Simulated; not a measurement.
Values are calculated unless marked as measured or tabulated.
Dispersion coefficients C6 (hartree bohr^6) between ground-configuration atoms and ions, from the Casimir-Polder integral (3/pi) of alpha_A(iw) alpha_B(iw). Level of theory: scalar-relativistic Kohn-Sham, LDA (Slater exchange, Perdew-Wang correlation), spin-unpolarised, spherical densities, finite nucleus; Fermi nuclear charge, rms radius of each element as measured or else 0.836 A^(1/3) + 0.57 fm (a radial shooting solver on a logarithmic mesh with Libxc functionals). Response by self-consistent Sternheimer equations with the Hartree and adiabatic LDA kernel, the relativistic mass of each level held fixed and spin-orbit coupling left out. For heavy and open-shell atoms this level of theory can miss by tens of per cent.

| C6 | Yb3+ | Bk2+ | Cl | Bh+ | Ne | Rf | Co |
|---|---|---|---|---|---|---|---|
| Yb3+ | 23.38 |  |  |  |  |  |  |
| Bk2+ | 44.49 | 87.18 |  |  |  |  |  |
| Cl | 43.30 | 89.42 | 101.1 |  |  |  |  |
| Bh+ | 80.19 | 165.2 | 184.9 | 340.8 |  |  |  |
| Ne | 13.02 | 25.34 | 25.85 | 47.51 | 7.409 |  |  |
| Rf | 126.8 | 277.3 | 329.4 | 616.1 | 77.46 | 1271 |  |
| Co | 71.19 | 156.0 | 187.2 | 349.0 | 43.72 | 706.4 | 397.4 |

Static polarisabilities (bohr^3): Yb3+ ([Xe] 4f13) 4.672, Bk2+ ([Rn] 5f9) 12.40, Cl ([Ne] 3s2 3p5) 15.87, Bh+ ([Rn] 5f14 6d4 7s2) 31.46, Ne ([Ne]) 3.057, Rf ([Rn] 5f14 6d2 7s2) 107.7, Co ([Ar] 3d7 4s2) 48.27. The combination rule 2 Ca Cb / ((alpha_b/alpha_a) Ca + (alpha_a/alpha_b) Cb) gives 167.1 for Bh+-Bk2+, against 165.2 from the integral.

Run times: 7 timed runs behind this took 0.19 to 1.4 s of wall time each (median 0.8 s), on one thread (processor not recorded).
